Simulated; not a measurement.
Reactions of `O[SiH2]N[SiH](O)Cl`.

Gas-phase electronic energies from the program, PBE0-D4/def2-TZVP geometries. CCSD(T)/CBS adds triple-zeta CCSD(T) − MP2 to the extrapolated MP2 energy (def2 sets, frozen cores). This one scheme is used for every species, atoms too. Open shells (•) are unrestricted, without spin–orbit coupling. Spin–orbit coupling would lower the free atoms: a little for Cl, O, Si. For As, Se outer-core shells are correlated without core-valence functions, so the limit isn't a true one: a few kJ/mol of doubt a bond, and 10 to 20 or more in all where bonds break to atoms. Scalar relativity is left out up to krypton. One conformer a species, not always the lowest.

**Question.** Order these by ΔE at CCSD(T)/CBS, lowest first. (Estimate.)
A. `O[SiH2]N[SiH](O)Cl` + `C[SeH]` → `C[Se][SiH2]O` + `N[SiH](O)Cl`
B. `O[SiH2]N[SiH](O)Cl` + H–F → `O[SiH2]N[SiH](O)F` + HCl
C. `O[SiH2]N[SiH](O)Cl` → Cl• + 6 H• + N• + 2 O• + 2 Si•
D. `O[SiH2]N[SiH](O)Cl` + `[AsH3]` → `O[SiH2][AsH2]` + `N[SiH](O)Cl`
E. `O[SiH2]N[SiH](O)Cl` + H₂ → `O[SiH2]N[SiH2]Cl` + H₂O
F. `O[SiH2]N[SiH](O)Cl` → `[NH][SiH2]O`• + `O[SiH]Cl`•
G. `O[SiH2]N[SiH](O)Cl` + `O[SiH](Cl)Cl` → `O[SiH2]O[SiH](Cl)Cl` + `N[SiH](O)Cl`
H. `O[SiH2]N[SiH](O)Cl` + `C[SiH2]N` → `C[SiH2]N[SiH2]O` + `N[SiH](O)Cl`

**Answer.** G (-57.7 kJ/mol), B (-49.6 kJ/mol), H (-7.3 kJ/mol), A (+6.1 kJ/mol), D (+46.0 kJ/mol), E (+86.8 kJ/mol), F (+516.9 kJ/mol), C (+4406.0 kJ/mol).

Largest T1 diagnostic: 0.014, for `[NH][SiH2]O`•.

Wall times of runs on species here (2 to 14 atoms): PBE0-D4/def2-TZVP relaxation (18 runs), 0.15 to 76 s each on 2 to 4 threads, plus one NVIDIA H100 GPU for 4 of the runs; PBE0-D4/def2-TZVP vibrational analysis (11 runs), 0.15 s to 2.2 min each on 2 threads. They ran on various AMD EPYC, Arm Neoverse and Intel Xeon processors (where recorded). Some hosts and some GPUs were shared with other jobs. The program was a development build.
